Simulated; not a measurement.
Results of a calculation; reference values are marked as such.
Charge is removed step by step from the 7s level of Db+, starting from [Rn] 5f14 6d2 7s2. Level of theory: non-relativistic Kohn-Sham, LDA (Slater exchange, Perdew-Wang correlation), spin-unpolarised, spherical densities, point nucleus; relativity is left out, which matters for an element this heavy (a radial shooting solver on a logarithmic mesh with Libxc functionals).

removed (e)	E - E(0) (eV)	eigenvalue (eV)	E minus straight line (eV)
0	0.000	-10.777	0.000
0.125	1.394	-11.525	-0.335
0.25	2.882	-12.281	-0.575
0.375	4.464	-13.043	-0.721
0.5	6.143	-13.812	-0.771
0.625	7.918	-14.587	-0.725
0.75	9.790	-15.367	-0.581
0.875	11.759	-16.152	-0.340
1	13.828	-16.941	0.000

Removing the whole electron costs 13.828 eV by Delta-SCF, against 10.777 eV from minus the eigenvalue at the starting occupation. Slater's transition state (half an electron removed) gives 13.812 eV. Integrating minus the eigenvalue over the occupation (Janak's theorem) gives 13.828 eV. The mean slope of the eigenvalue, de/dn, is 6.16 eV per electron. Ionisation energy of Db+ in the NIST Atomic Spectra Database: 14 eV (theoretical).

Beside tabulated values, note that spin-unpolarised runs miss the spin-polarisation part of the exchange energy of open shells.

Run times: 9 timed runs behind this took 0.15 to 0.18 s of wall time each (median 0.17 s), on one thread (processor not recorded).
